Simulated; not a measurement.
The numbers below are computed, except where a source is named.
Species: Hs+. Configuration: [Rn] 5f14 6d5 7s2. Level of theory: Dirac Kohn-Sham, PBE, spin-unpolarised, spherical densities, point nucleus; open shells fill j = l - 1/2 first (a radial shooting solver on a logarithmic mesh with Libxc functionals).

Normalised radial functions P(r) = r R(r) (large component), r in bohr:

```
   r/bohr * 6p1/2, o 6p3/2, + 5f7/2 (the largest magnitude, 1.23, reaches the edge; | marks zero, & curves that meet)
 0.001012                             &*
 0.001187                             &*
 0.001382                             &*
 0.001609                             &*
 0.001888                             &*
 0.002198                             &*
 0.002579                             & *
 0.003003                             & *
 0.003524                             & *
 0.004102                             +o*
 0.004775                             +o *
 0.005604                             +o *
 0.006524                             +o *
 0.007656                             + o *
 0.008913                             + o *
  0.01046                             + o  *
  0.01218                             +  o *
  0.01418                             +  o *
  0.01663                             +   o*
  0.01937                             +   o*
  0.02273                             +   o*
  0.02646                             +   *o
  0.03105                             +  *o
  0.03614                             |& o
  0.04208                            *|+o
  0.04938                         *   o +
  0.05748                       *   o | +
  0.06746                      *  o   |   +
  0.07853                      * o    |    +
  0.09216                       o*    |      +
   0.1073                        o  * |         +
   0.1249                          o  | *         +
   0.1466                             |o    *       +
   0.1706                             |    o   *     +
   0.2002                             |       o*     +
   0.2331                             |     * o   +
   0.2735                            *|    o +
   0.3185                     *       o+
   0.3707                *     &      |
   0.4351              +*  o          |
   0.5065       +         o  *        |
   0.5944   +                  o      |*
   0.6919  +                          o           *
    0.812    +                        |         o         *
   0.9453       +                     |                 o      *
      1.1            +                |                     o  *
    1.291                 +           |                    *o
    1.503                     +       |              *    o
    1.764                        +    |         *    o
    2.054                          +  |     *   o
     2.41                            +|  *  o
    2.806                            +|* o
    3.267                             & o
    3.833                             &o
    4.463                             &
    5.237                             &
    6.097                             &
    7.154                             &
    8.329                             &
```

6p1/2: eigenvalue -80.420 eV, 4 radial nodes at r = 0.0386, 0.117, 0.269, 0.584 bohr, <r> = 1.11 bohr, 90 % of the charge inside 1.59 bohr. 6p3/2: eigenvalue -49.793 eV, 4 radial nodes at r = 0.0509, 0.142, 0.316, 0.686 bohr, <r> = 1.36 bohr, 90 % of the charge inside 1.96 bohr. 5f7/2: eigenvalue -49.270 eV, 1 radial node at r = 0.324 bohr, <r> = 0.814 bohr, 90 % of the charge inside 1.25 bohr.

Timing: the calculation behind this took 0.18 s (wall time) on one thread (processor not recorded).
